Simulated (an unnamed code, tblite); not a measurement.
Cost and result up the ladder for [WS(SMe)4]- (C₄H₁₂S₅W⁻) (22 atoms). The state is a doublet with charge -1. Geometry: r2SCAN-D4/def2-SVP.

```
atom    x (Å)    y (Å)    z (Å)
  W1   1.1202   0.5883   0.5207
  S2   2.8819   1.5151   1.3395
  S3   0.2445   2.2132  -1.1089
  C4  -1.1608   1.3284  -1.8649
  H5  -0.8294   0.3871  -2.3339
  H6  -1.6081   1.9820  -2.6309
  H7  -1.9178   1.0972  -1.0987
  S8  -0.8775   1.3207   1.6339
  C9  -1.1856   0.4613   3.2227
 H10  -0.5790  -0.4562   3.2914
 H11  -2.2578   0.2186   3.3055
 H12  -0.9128   1.1352   4.0506
 S13   0.9523  -1.5857   1.6647
 C14  -0.6207  -2.2651   1.0376
 H15  -1.4627  -1.5916   1.2687
 H16  -0.7904  -3.2420   1.5179
 H17  -0.5642  -2.4026  -0.0540
 S18   1.6505  -0.9147  -1.2756
 C19   1.9290  -0.0701  -2.8778
 H20   1.5303   0.9568  -2.8492
 H21   1.4459  -0.6461  -3.6841
 H22   3.0122  -0.0298  -3.0750
```

The unnamed code on 4 threads of Intel Xeon on a shared host; xTB runs through tblite. Times are rough, summed over both states, and most runs start from the orbitals of an earlier one. PBE0-D4/def2-SVP serves as the yardstick here, not as an exact answer. The other state is a singlet.

In the def2 sets W takes a core potential; there is no spin–orbit coupling. The xTB rows come from tblite. No other spin state of charge -1 was run.

Raw xTB energies of ions are shifted by several eV, and xTB has no spin-polarisation term.

| level | functions | wall time | vertical IE (eV) | difference from PBE0-D4/def2-SVP (eV) | remarks |
| --- | --- | --- | --- | --- | --- |
| GFN1-xTB | 94 | – | 6.84 | 4.30 | – |
| GFN2-xTB | 82 | – | 7.30 | 4.75 | – |
| PBE-D4/def2-SVP | 238 | 11 s | 2.03 | -0.52 | HOMO above zero (-1 doublet) |
| PBE0-D4/def2-SVP | 238 | 20 s | 2.54 | 0.00 | – |
